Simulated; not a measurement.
C2H8GaN, charge -1, doublet, at a GFN2-xTB geometry (such geometries of metal compounds can be far from the true shape) (a state made from the parent by changing its charge; the spin is typed, not shown lowest) (a gas-phase anion, which may not be bound at this level); PBE/6-31G* in the program.

A correct input:

The input:
Input:
```yaml
crystal:
  periodic: [false, false, false]
  atoms:
    - {symbol: Ga, position_ang: [-0.16656750, 0.18406714, 0.35077608]}
    - {symbol: C, position_ang: [-1.28147702, -1.40896324, -0.47344622]}
    - {symbol: H, position_ang: [-0.74133276, -1.79709385, -1.34522646]}
    - {symbol: H, position_ang: [-2.27940183, -1.11347452, -0.82164914]}
    - {symbol: H, position_ang: [-1.42687604, -2.25388105, 0.21182952]}
    - {symbol: C, position_ang: [0.24596728, 1.48062425, -1.26442240]}
    - {symbol: H, position_ang: [0.67992935, 0.89162038, -2.08121695]}
    - {symbol: H, position_ang: [0.96653338, 2.27392132, -1.02758056]}
    - {symbol: H, position_ang: [-0.64524762, 1.97798458, -1.66788430]}
    - {symbol: N, position_ang: [1.55313057, -0.65612268, 0.60228937]}
    - {symbol: H, position_ang: [2.34465605, -0.06289626, 0.84329730]}
    - {symbol: H, position_ang: [1.60647643, -1.45936919, 1.22555838]}
basis:
  gaussian:
    orbitals: 6-31G*
hamiltonian:
  xc: pbe
total_charge: -1
magnetization: {spin_polarized: true, initial_magnetization: 1}
```

It converges to -2059.86261 Eh.

Edit:
```diff
 total_charge: -1
-magnetization: {spin_polarized: true, initial_magnetization: 1}
+magnetization: {spin_polarized: true, initial_magnetization: 2}
```

Problem. Predict the outcome of the edited job.

Solution. initial_magnetization was given the multiplicity, not the unpaired electrons. The program stops before any SCF cycle: `Error: a molecule whose nuclei and cores have a total charge of 58 cannot have a net charge of -1 together with 2 unpaired electrons`.

Edit:
Input:
```diff
 hamiltonian:
-  xc: pbe
+  xc: pbbe
 total_charge: -1
```

Problem. What does the program do after this edit?

Solution. The functional is misspelt as pbbe. The program stops before any SCF cycle: `Error: YAML parse error: error: line 20 column 7: hamiltonian.xc: unknown variant 'pbbe', expected one of 'lda', 'lda-pw', 'pw92', 'pbe', 'pbesol', 'rpbe', 'revpbe', 'blyp', 'pbe0', 'revpbe0', 'b3lyp', 'b3lyp5', 'hse06', 'wpbeh', 'hiss', 'lc_wpbe', 'cam_b3lyp'`.

Edit:
Input:
```diff
   gaussian:
-    orbitals: 6-31G*
+  orbitals: 6-31G*
 hamiltonian:
```

Problem. What does the program do after this edit?

Solution. The block under gaussian lost its indent. The program stops before any SCF cycle: `Error: YAML parse error: error: line 17 column 11: 'gaussian:' is empty; name the basis at 'orbitals', or remove the key`.

Edit:
```diff
-    - {symbol: H, position_ang: [-0.74133276, -1.79709385, -1.34522646]}
+    - {symbol: H, position_ang: [-1.11943374, -1.52540242, -0.73498029]}
```

Problem. What happens when this is run?

Solution. Two atoms were placed far too close. The run ends without an error, but with the wrong result: -2056.97578 Eh against -2059.86261 Eh for the correct input (2.89 Eh).

Edit:
Input:
```diff
   atoms:
-    - {symbol: Ga, position_ang: [-0.16656750, 0.18406714, 0.35077608]}
-    - {symbol: C, position_ang: [-1.28147702, -1.40896324, -0.47344622]}
-    - {symbol: H, position_ang: [-0.74133276, -1.79709385, -1.34522646]}
-    - {symbol: H, position_ang: [-2.27940183, -1.11347452, -0.82164914]}
-    - {symbol: H, position_ang: [-1.42687604, -2.25388105, 0.21182952]}
-    - {symbol: C, position_ang: [0.24596728, 1.48062425, -1.26442240]}
-    - {symbol: H, position_ang: [0.67992935, 0.89162038, -2.08121695]}
-    - {symbol: H, position_ang: [0.96653338, 2.27392132, -1.02758056]}
-    - {symbol: H, position_ang: [-0.64524762, 1.97798458, -1.66788430]}
-    - {symbol: N, position_ang: [1.55313057, -0.65612268, 0.60228937]}
-    - {symbol: H, position_ang: [2.34465605, -0.06289626, 0.84329730]}
-    - {symbol: H, position_ang: [1.60647643, -1.45936919, 1.22555838]}
+    - {symbol: Ga, position_ang: [-0.31476696, 0.34783648, 0.66287072]}
+    - {symbol: C, position_ang: [-2.42164060, -2.66255464, -0.89468369]}
+    - {symbol: H, position_ang: [-1.40091588, -3.39601520, -2.54210958]}
+    - {symbol: H, position_ang: [-4.30744519, -2.10416189, -1.55269185]}
+    - {symbol: H, position_ang: [-2.69640493, -4.25921790, 0.40029978]}
+    - {symbol: C, position_ang: [0.46481079, 2.79797433, -2.38941204]}
+    - {symbol: H, position_ang: [1.28488026, 1.68491833, -3.93293004]}
+    - {symbol: H, position_ang: [1.82648338, 4.29708852, -1.94184583]}
+    - {symbol: H, position_ang: [-1.21934128, 3.73784913, -3.15184453]}
+    - {symbol: N, position_ang: [2.93499141, -1.23989217, 1.13816196]}
+    - {symbol: H, position_ang: [4.43075779, -0.11885671, 1.59360094]}
+    - {symbol: H, position_ang: [3.03580048, -2.75780808, 2.31596969]}
 basis:
```

Problem. What happens when this is run?

Solution. Coordinates in bohr were typed under position_ang. The run ends without an error, but with the wrong result: -2058.74668 Eh against -2059.86261 Eh for the correct input (700.3 kcal/mol). Signs: <S^2> 1.97 in place of 0.75.
